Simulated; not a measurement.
Ionisation ladder of lutetium, from Lu to Lu21+. Each ion is in the ground configuration listed by NIST, and IE = E(next ion) - E(this ion). All-electron calculation, non-relativistic Kohn-Sham, TPSS, spin-polarised, spherical densities, point nucleus; open shells are filled with parallel spins first (spin-orbit coupling, left out, can overturn this in heavy ions); meta-GGA in the generalised Kohn-Sham scheme; relativity is left out, which matters for an element this heavy. Program: a radial shooting solver on a logarithmic mesh with Libxc functionals.

\begin{tabular}{lrrrrrrrrr}
species & configuration & E (hartree) & IE, Delta-SCF (eV) & -e(HOMO) (eV) & HOMO & <r> HOMO (bohr) & IE, NIST (eV) & kind & error (eV) \\ \hline
Lu & [Xe] 4f14 5d1 6s2 & -13855.4342 & 6.459 & 2.838 & 5d up & 2.64 & 5.426 & exp. & +1.033 \\
Lu+ & [Xe] 4f14 6s2 & -13855.1969 & 12.925 & 10.291 & 6s & 3.52 & 14.13 & semi-emp. & -1.205 \\
Lu2+ & [Xe] 4f14 6s1 & -13854.7219 & 19.489 & 16.642 & 6s up & 3.28 & 20.959 & exp. & -1.470 \\
Lu3+ & [Xe] 4f14 & -13854.0057 & 51.975 & 41.248 & 4f & 0.689 & 45.25 & semi-emp. & +6.726 \\
Lu4+ & [Xe] 4f13 & -13852.0956 & 74.892 & 63.080 & 4f down & 0.661 & 66.8 & semi-emp. & +8.092 \\
Lu5+ & [Xe] 4f12 & -13849.3434 & 100.37 & 87.036 & 4f down & 0.638 & 98 & theory & +2.4 \\
Lu6+ & [Kr] 4d10 4f13 5s2 5p4 & -13845.6547 & 110.71 & 98.661 & 4f down & 0.646 & 117 & theory & -6.3 \\
Lu7+ & [Kr] 4d10 4f13 5s2 5p3 & -13841.5862 & 131.54 & 117.40 & 4f down & 0.638 & 136 & theory & -4.5 \\
Lu8+ & [Kr] 4d10 4f13 5s2 5p2 & -13836.7521 & 151.14 & 137.33 & 4f down & 0.633 & 159 & theory & -7.9 \\
Lu9+ & [Kr] 4d10 4f12 5s2 5p2 & -13831.1979 & 169.38 & 160.64 & 5p up & 1.22 & 185 & theory & -15.6 \\
Lu10+ & [Kr] 4d10 4f12 5s2 5p1 & -13824.9734 & 186.86 & 178.13 & 5p up & 1.20 & 205 & theory & -18.1 \\
Lu11+ & [Kr] 4d10 4f12 5s2 & -13818.1063 & 224.11 & 208.65 & 4f down & 0.606 & 238 & theory & -13.9 \\
Lu12+ & [Kr] 4d10 4f11 5s2 & -13809.8703 & 256.02 & 239.82 & 4f down & 0.590 & 276 & theory & -20.0 \\
Lu13+ & [Kr] 4d10 4f10 5s2 & -13800.4619 & 277.09 & 267.60 & 5s down & 1.07 & 305 & theory & -27.9 \\
Lu14+ & [Kr] 4d10 4f10 5s1 & -13790.2790 & 301.33 & 291.47 & 5s up & 1.05 & 328 & theory & -26.7 \\
Lu15+ & [Kr] 4d10 4f10 & -13779.2052 & 339.77 & 322.18 & 4f down & 0.566 & 361 & theory & -21.2 \\
Lu16+ & [Kr] 4d10 4f9 & -13766.7189 & 375.79 & 357.57 & 4f down & 0.553 & 399 & theory & -23.2 \\
Lu17+ & [Kr] 4d10 4f8 & -13752.9090 & 413.00 & 394.20 & 4f down & 0.541 & 438 & theory & -25.0 \\
Lu18+ & [Kr] 4d10 4f7 & -13737.7315 & 461.92 & 442.08 & 4f up & 0.526 & 476 & theory & -14.1 \\
Lu19+ & [Kr] 4d10 4f6 & -13720.7562 & 502.38 & 481.96 & 4f up & 0.516 & 520 & theory & -17.6 \\
Lu20+ & [Kr] 4d10 4f5 & -13702.2939 & 543.99 & 523.00 & 4f up & 0.506 & 560 & theory & -16.0 \\
Lu21+ & [Kr] 4d10 4f4 & -13682.3027 & 586.69 & 565.16 & 4f up & 0.497 & 600 & theory & -13.3 \\
\end{tabular}

Reference values: NIST Atomic Spectra Database (exp. = measured, semi-emp. = semi-empirical, theory = theoretical value adopted there). The ionisation energy per charge of the ion left behind rises most, in proportion, at Lu3+ ([Xe] 4f14), from 6.496 to 12.994 eV. Against the entries that are not theoretical the mean signed error is +6.1 % and the largest +19.0 %. Relativity is left out here, which matters for elements this heavy. Open shells are spherical and high-spin; term and fine-structure splittings are not resolved.

Cost: 23 timed runs behind this took 0.15 to 0.25 s of wall time each (median 0.19 s), on one thread (processor not recorded).
